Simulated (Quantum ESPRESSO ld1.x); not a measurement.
The run below uses ld1.x (Quantum ESPRESSO 7.5).

```
 &input
    atom='No',
    iswitch=1,
    rel=1,
    lsd=1,
    dft='SLA-NOC',
    config='[Rn] 5f14 7s0 6d0',
    verbosity='high',
    prefix='ld1',
    max_out_wfc=37,
    file_charge='ld1.rho',
 /
```

Output:

```
     Program LD1 v.7.5 starts

     --------------------------- All-electron run ----------------------------

     scalar relativistic calculation

     atomic number is102.00
     dft =SLA-NOC   lsd =1 sic =0 latt =0  beta=0.20 tr2=1.0E-14
     Exchange-correlation= SLA-NOC
                           (   1   0   0   0   0   0   0)
     mesh =2155 r(mesh) = 100.18587 a.u. xmin = -8.00 dx = 0.00800
     1 Ry =  13.60569312 eV, c = 137.03599908

     n l     nl                  e(Ry)          e(Ha)          e(eV)
     1 0     1S 1( 1.00)  -11052.553146377   -5526.276573189-150377.6463352
     2 0     2S 1( 1.00)   -2154.037456542   -1077.018728271 -29307.1726091
     2 1     2P 1( 3.00)   -1709.667748065    -854.833874033 -23261.2147225
     3 0     3S 1( 1.00)    -561.475095766    -280.737547883  -7639.2578492
     3 1     3P 1( 3.00)    -441.149443727    -220.574721863  -6002.1439527
     4 0     4S 1( 1.00)    -151.695935630     -75.847967815  -2063.9283482
     4 1     4P 1( 3.00)    -112.644178445     -56.322089223  -1532.6021240
     3 2     3D 1( 5.00)    -354.265420813    -177.132710406  -4820.0265997
     5 0     5S 1( 1.00)     -35.838372688     -17.919186344   -487.6059008
     5 1     5P 1( 3.00)     -23.210706038     -11.605353019   -315.7977435
     4 2     4D 1( 5.00)     -79.557810267     -39.778905134  -1082.4391520
     6 0     6S 1( 1.00)      -5.737488159      -2.868744079    -78.0625032
     5 2     5D 1( 5.00)     -11.763189493      -5.881594746   -160.0463464
     4 3     4F 1( 7.00)     -46.500886081     -23.250443041   -632.6767860
     6 1     6P 1( 3.00)      -2.909317530      -1.454658765    -39.5832815
     5 3     5F 1( 7.00)      -1.438330008      -0.719165004    -19.5694767
     7 0     7S 1( 0.00)      -1.128482215      -0.564241108    -15.3537827
     6 2     6D 1( 0.00)      -0.881871709      -0.440935854    -11.9984758
     1 0     1S 2( 1.00)  -11052.553146377   -5526.276573189-150377.6463352
     2 0     2S 2( 1.00)   -2154.037456542   -1077.018728271 -29307.1726091
     2 1     2P 2( 3.00)   -1709.667748065    -854.833874033 -23261.2147225
     3 0     3S 2( 1.00)    -561.475095766    -280.737547883  -7639.2578492
     3 1     3P 2( 3.00)    -441.149443727    -220.574721863  -6002.1439527
     4 0     4S 2( 1.00)    -151.695935630     -75.847967815  -2063.9283482
     4 1     4P 2( 3.00)    -112.644178445     -56.322089223  -1532.6021240
     3 2     3D 2( 5.00)    -354.265420813    -177.132710406  -4820.0265997
     5 0     5S 2( 1.00)     -35.838372688     -17.919186344   -487.6059008
     5 1     5P 2( 3.00)     -23.210706038     -11.605353019   -315.7977435
     4 2     4D 2( 5.00)     -79.557810267     -39.778905134  -1082.4391520
     6 0     6S 2( 1.00)      -5.737488159      -2.868744079    -78.0625032
     5 2     5D 2( 5.00)     -11.763189493      -5.881594746   -160.0463464
     4 3     4F 2( 7.00)     -46.500886081     -23.250443041   -632.6767860
     6 1     6P 2( 3.00)      -2.909317530      -1.454658765    -39.5832815
     5 3     5F 2( 7.00)      -1.438330008      -0.719165004    -19.5694767
     7 0     7S 2( 0.00)      -1.128482215      -0.564241108    -15.3537827
     6 2     6D 2( 0.00)      -0.881871709      -0.440935854    -11.9984758

     final scf error:  7.6E-15 reached in  30 iterations

     Etot =  -73126.202664 Ry,  -36563.101332 Ha, -994932.672703 eV
     Total magnetization:    0.00 Bohr mag.

     Ekin =   91003.596041 Ry,   45501.798020 Ha, 1238167.000821 eV
     Encl = -189744.268962 Ry,  -94872.134481 Ha,-2581602.295346 eV
     Eh   =   26701.303994 Ry,   13350.651997 Ha,  363289.748132 eV
     Exc  =   -1086.833738 Ry,    -543.416869 Ha,  -14787.126310 eV

     normalization and overlap integrals

     s(1S/1S) =  1.000000  <r> =   0.0116  <r2> =    0.0002  r(max) =   0.0066
     s(1S/2S) = -0.070908
     s(1S/3S) = -0.030640
     s(1S/4S) = -0.015781
     s(1S/5S) = -0.008300
     s(1S/6S) = -0.003677
     s(1S/7S) = -0.001262
     s(2S/2S) =  1.000000  <r> =   0.0486  <r2> =    0.0028  r(max) =   0.0407
     s(2S/3S) = -0.020677
     s(2S/4S) = -0.010108
     s(2S/5S) = -0.005248
     s(2S/6S) = -0.002317
     s(2S/7S) = -0.000795
     s(2P/2P) =  1.000000  <r> =   0.0469  <r2> =    0.0027  r(max) =   0.0361
     s(2P/3P) = -0.014955
     s(2P/4P) = -0.007005
     s(2P/5P) = -0.003494
     s(2P/6P) = -0.001307
     s(3S/3S) =  1.000000  <r> =   0.1259  <r2> =    0.0182  r(max) =   0.1161
     s(3S/4S) = -0.007598
     s(3S/5S) = -0.003775
     s(3S/6S) = -0.001650
     s(3S/7S) = -0.000565
     s(3P/3P) =  1.000000  <r> =   0.1329  <r2> =    0.0205  r(max) =   0.1218
     s(3P/4P) = -0.006060
     s(3P/5P) = -0.002892
     s(3P/6P) = -0.001073
     s(4S/4S) =  1.000000  <r> =   0.2700  <r2> =    0.0822  r(max) =   0.2585
     s(4S/5S) = -0.002831
     s(4S/6S) = -0.001201
     s(4S/7S) = -0.000410
     s(4P/4P) =  1.000000  <r> =   0.2962  <r2> =    0.0996  r(max) =   0.2822
     s(4P/5P) = -0.002230
     s(4P/6P) = -0.000805
     s(3D/3D) =  1.000000  <r> =   0.1216  <r2> =    0.0173  r(max) =   0.1006
     s(3D/4D) = -0.004444
     s(3D/5D) = -0.001899
     s(3D/6D) = -0.000414
     s(5S/5S) =  1.000000  <r> =   0.5443  <r2> =    0.3313  r(max) =   0.5226
     s(5S/6S) = -0.000841
     s(5S/7S) = -0.000283
     s(5P/5P) =  1.000000  <r> =   0.6211  <r2> =    0.4331  r(max) =   0.5892
     s(5P/6P) = -0.000555
     s(4D/4D) =  1.000000  <r> =   0.3059  <r2> =    0.1075  r(max) =   0.2845
     s(4D/5D) = -0.001652
     s(4D/6D) = -0.000353
     s(6S/6S) =  1.000000  <r> =   1.2033  <r2> =    1.6203  r(max) =   1.0909
     s(6S/7S) = -0.000156
     s(5D/5D) =  1.000000  <r> =   0.7163  <r2> =    0.5829  r(max) =   0.6538
     s(5D/6D) = -0.000238
     s(4F/4F) =  1.000000  <r> =   0.2946  <r2> =    0.1006  r(max) =   0.2424
     s(4F/5F) = -0.000888
     s(6P/6P) =  1.000000  <r> =   1.5560  <r2> =    2.7353  r(max) =   1.3540
     s(5F/5F) =  1.000000  <r> =   1.0523  <r2> =    1.3732  r(max) =   0.7859
     s(7S/7S) =  1.000000  <r> =   3.1461  <r2> =   11.0617  r(max) =   2.7816
     s(6D/6D) =  1.000000  <r> =   2.6647  <r2> =    8.2847  r(max) =   2.1023
     s(1S/1S) =  1.000000  <r> =   0.0116  <r2> =    0.0002  r(max) =   0.0066
     s(1S/2S) = -0.070908
     s(1S/3S) = -0.030640
     s(1S/4S) = -0.015781
     s(1S/5S) = -0.008300
     s(1S/6S) = -0.003677
     s(1S/7S) = -0.001262
     s(2S/2S) =  1.000000  <r> =   0.0486  <r2> =    0.0028  r(max) =   0.0407
     s(2S/3S) = -0.020677
     s(2S/4S) = -0.010108
     s(2S/5S) = -0.005248
     s(2S/6S) = -0.002317
     s(2S/7S) = -0.000795
     s(2P/2P) =  1.000000  <r> =   0.0469  <r2> =    0.0027  r(max) =   0.0361
     s(2P/3P) = -0.014955
     s(2P/4P) = -0.007005
     s(2P/5P) = -0.003494
     s(2P/6P) = -0.001307
     s(3S/3S) =  1.000000  <r> =   0.1259  <r2> =    0.0182  r(max) =   0.1161
     s(3S/4S) = -0.007598
     s(3S/5S) = -0.003775
     s(3S/6S) = -0.001650
     s(3S/7S) = -0.000565
     s(3P/3P) =  1.000000  <r> =   0.1329  <r2> =    0.0205  r(max) =   0.1218
     s(3P/4P) = -0.006060
     s(3P/5P) = -0.002892
     s(3P/6P) = -0.001073
     s(4S/4S) =  1.000000  <r> =   0.2700  <r2> =    0.0822  r(max) =   0.2585
     s(4S/5S) = -0.002831
     s(4S/6S) = -0.001201
     s(4S/7S) = -0.000410
     s(4P/4P) =  1.000000  <r> =   0.2962  <r2> =    0.0996  r(max) =   0.2822
     s(4P/5P) = -0.002230
     s(4P/6P) = -0.000805
     s(3D/3D) =  1.000000  <r> =   0.1216  <r2> =    0.0173  r(max) =   0.1006
     s(3D/4D) = -0.004444
     s(3D/5D) = -0.001899
     s(3D/6D) = -0.000414
     s(5S/5S) =  1.000000  <r> =   0.5443  <r2> =    0.3313  r(max) =   0.5226
     s(5S/6S) = -0.000841
     s(5S/7S) = -0.000283
     s(5P/5P) =  1.000000  <r> =   0.6211  <r2> =    0.4331  r(max) =   0.5892
     s(5P/6P) = -0.000555
     s(4D/4D) =  1.000000  <r> =   0.3059  <r2> =    0.1075  r(max) =   0.2845
     s(4D/5D) = -0.001652
     s(4D/6D) = -0.000353
     s(6S/6S) =  1.000000  <r> =   1.2033  <r2> =    1.6203  r(max) =   1.0909
     s(6S/7S) = -0.000156
     s(5D/5D) =  1.000000  <r> =   0.7163  <r2> =    0.5829  r(max) =   0.6538
     s(5D/6D) = -0.000238
     s(4F/4F) =  1.000000  <r> =   0.2946  <r2> =    0.1006  r(max) =   0.2424
     s(4F/5F) = -0.000888
     s(6P/6P) =  1.000000  <r> =   1.5560  <r2> =    2.7353  r(max) =   1.3540
     s(5F/5F) =  1.000000  <r> =   1.0523  <r2> =    1.3732  r(max) =   0.7859
     s(7S/7S) =  1.000000  <r> =   3.1461  <r2> =   11.0617  r(max) =   2.7816
     s(6D/6D) =  1.000000  <r> =   2.6647  <r2> =    8.2847  r(max) =   2.1023

     ------------------------ End of All-electron run ------------------------
```

Run on one thread of a shared host, so times are rough (Intel(R) Xeon(R) Processor @ 2.60GHz): 1.1 s of CPU time, 1.5 s wall, 30 iterations on 2155 mesh points.
